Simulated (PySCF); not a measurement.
**Finite-field polarisability of O⁺ (oxygen, charge +1)**

[He] 2s2 2p3, high-spin 4S determinant. Computed with PySCF 2.14 in aug-cc-pCVTZ-DK with one added diffuse shell each of s, p, d, f type (8s7p5d3f, 75 functions), with scalar relativity by spin-free X2C-1e. Frozen: 1s2. Energy changes in a uniform field (μhartree):

```csv
axis,F (au),HF,MP2,CCSD,CCSD(T)
x,0.0087,-99.716,-96.563,-96.758,-96.876
x,0.0174,-398.904,-386.313,-387.093,-387.568
```

Derive α along x at CCSD(T) from the two fields.

With ΔE = −αF²/2 − γF⁴/24, α = −(16 ΔE(F) − ΔE(2F))/(6F²) = 2.560 bohr³.

And the mean polarisability at each level?

HF 2.635, MP2 2.551, CCSD 2.557, CCSD(T) 2.560 bohr³.

The same two fields give the second hyperpolarisability, to two digits from the fit; its basis error is larger: HF 13, MP2 22, CCSD 21, CCSD(T) 22 au.
